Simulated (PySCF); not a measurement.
## Core levels of SMILES Br[C@]12C[C@H]3C[C@H](C[C@H](C3)C1)C2, C10H15Br

Molfile (atoms numbered from 1):
```
C10H15Br
     RDKit          3D

 26 28  0  0  0  0  0  0  0  0999 V2000
    2.0201    1.3557   -2.4653 Br  0  0  0  0  0  0  0  0  0  0  0  0
    0.8536    0.5736   -1.0414 C   0  0  2  0  0  0  0  0  0  0  0  0
    1.6828   -0.4029   -0.2253 C   0  0  0  0  0  0  0  0  0  0  0  0
    0.7880   -1.0008    0.8644 C   0  0  1  0  0  0  0  0  0  0  0  0
    0.2649    0.1193    1.7630 C   0  0  0  0  0  0  0  0  0  0  0  0
   -0.5477    1.1048    0.9241 C   0  0  2  0  0  0  0  0  0  0  0  0
   -1.7249    0.3779    0.2744 C   0  0  0  0  0  0  0  0  0  0  0  0
   -1.1978   -0.7420   -0.6227 C   0  0  2  0  0  0  0  0  0  0  0  0
   -0.3870   -1.7309    0.2145 C   0  0  0  0  0  0  0  0  0  0  0  0
   -0.3048   -0.1429   -1.7132 C   0  0  0  0  0  0  0  0  0  0  0  0
    0.3458    1.7050   -0.1650 C   0  0  0  0  0  0  0  0  0  0  0  0
    2.0734   -1.1952   -0.8686 H   0  0  0  0  0  0  0  0  0  0  0  0
    2.5326    0.1124    0.2287 H   0  0  0  0  0  0  0  0  0  0  0  0
    1.3749   -1.7069    1.4613 H   0  0  0  0  0  0  0  0  0  0  0  0
   -0.3612   -0.3001    2.5534 H   0  0  0  0  0  0  0  0  0  0  0  0
    1.1015    0.6369    2.2378 H   0  0  0  0  0  0  0  0  0  0  0  0
   -0.9217    1.9112    1.5636 H   0  0  0  0  0  0  0  0  0  0  0  0
   -2.3167    1.0809   -0.3165 H   0  0  0  0  0  0  0  0  0  0  0  0
   -2.3749   -0.0397    1.0463 H   0  0  0  0  0  0  0  0  0  0  0  0
   -2.0379   -1.2620   -1.0958 H   0  0  0  0  0  0  0  0  0  0  0  0
   -1.0227   -2.1726    0.9846 H   0  0  0  0  0  0  0  0  0  0  0  0
   -0.0182   -2.5414   -0.4183 H   0  0  0  0  0  0  0  0  0  0  0  0
   -0.8785    0.5577   -2.3250 H   0  0  0  0  0  0  0  0  0  0  0  0
    0.0704   -0.9328   -2.3686 H   0  0  0  0  0  0  0  0  0  0  0  0
   -0.2212    2.4210   -0.7649 H   0  0  0  0  0  0  0  0  0  0  0  0
    1.1862    2.2366    0.2877 H   0  0  0  0  0  0  0  0  0  0  0  0
  2  1  1  6
  2  3  1  0
  3  4  1  0
  4  5  1  0
  5  6  1  0
  6  7  1  0
  7  8  1  0
  8  9  1  0
  8 10  1  0
  6 11  1  0
 10  2  1  0
 11  2  1  0
  9  4  1  0
  3 12  1  0
  3 13  1  0
  4 14  1  1
  5 15  1  0
  5 16  1  0
  6 17  1  1
  7 18  1  0
  7 19  1  0
  8 20  1  6
  9 21  1  0
  9 22  1  0
 10 23  1  0
 10 24  1  0
 11 25  1  0
 11 26  1  0
M  END
```

Calculated values (PySCF integrals, density fitting): core levels, PBE/pcSseg-1 (x2c-TZVPall-2c with s functions decontracted on Br), gas phase, finite nuclei, structure from GFN2-xTB. The geometry comes from tight binding; its bonds to heavy atoms can be off by up to a tenth of an ångström.

Spinor energies are not binding energies: they lack relaxation and carry the functional's self-interaction error, while the splittings of deep shells compare well with spectra.

**Question.** List the spinor energies −ε of Br1 between 25 eV and 9 keV with their spin–orbit splittings (two-component X2C with spin–orbit coupling (screened-nuclear two-electron part)).

**Answer.** 
| shell | −ε (eV) | splitting (eV) |
| --- | --- | --- |
| 2s | 1730.7 |  |
| 2p1/2 | 1558.2 | 46.93 |
| 2p3/2 | 1511.3 |  |
| 3s | 236.26 |  |
| 3p1/2 | 176.34 | 6.79 |
| 3p3/2 | 169.55 |  |
| 3d3/2 | 65.73 | 1.04 |
| 3d5/2 | 64.69 |  |

The PySCF run behind this (26 atoms in its input) took 2.5 min of wall time on one thread of AMD EPYC 7B13, with a peak memory of 1.8 GiB. The host was shared, so the time is rough.
